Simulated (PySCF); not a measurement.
# Badger's rule along the sixth-period p block: bonds to Si

CCSD(T) in PySCF with def2-SVPD on every atom (core potentials on Tl, Pb, Bi, At), for the lowest determinant that a PBE0 search found; no spin–orbit coupling. Badger's rule says that Re = d + c·k^(−1/3) for bonds between atoms of fixed rows.

```json
{"molecule": "SiBi", "state (unpaired electrons)": "doublet (π ↑)", "Re (Å)": "2.510", "k (mdyn/Å)": "1.81"}
{"molecule": "SiAt", "state (unpaired electrons)": "doublet (π ↑)", "Re (Å)": "2.590", "k (mdyn/Å)": "?"}
{"molecule": "SiPb", "state (unpaired electrons)": "triplet (π ↑↑)", "Re (Å)": "2.623", "k (mdyn/Å)": "?"}
{"molecule": "TlSi", "state (unpaired electrons)": "quartet (σ ↑, π ↑↑)", "Re (Å)": "2.718", "k (mdyn/Å)": "0.746"}
```

Fix c and d from SiBi and TlSi.

c = (2.718 − 2.51)/(0.746^(−1/3) − 1.81^(−1/3)) = 0.737, d = 2.51 − c·1.81^(−1/3) = 1.905 Å.

Predict k of the others and set the computed values beside them.



```json
{"molecule": "SiAt", "k by the rule": "1.25", "k computed": "1.43", "difference (%)": "-13"}
{"molecule": "SiPb", "k by the rule": "1.08", "k computed": "1.37", "difference (%)": "-21"}
```

The rule misses by 17 % on average; it knows nothing of spin state or of how ionic a bond is, and both change along this series.

Correlated steps freeze 9 core orbitals. Spin–orbit coupling is left out, which matters for elements this heavy, above all for dissociation energies. States were picked by a PBE0 search and need not be the measured ground states.
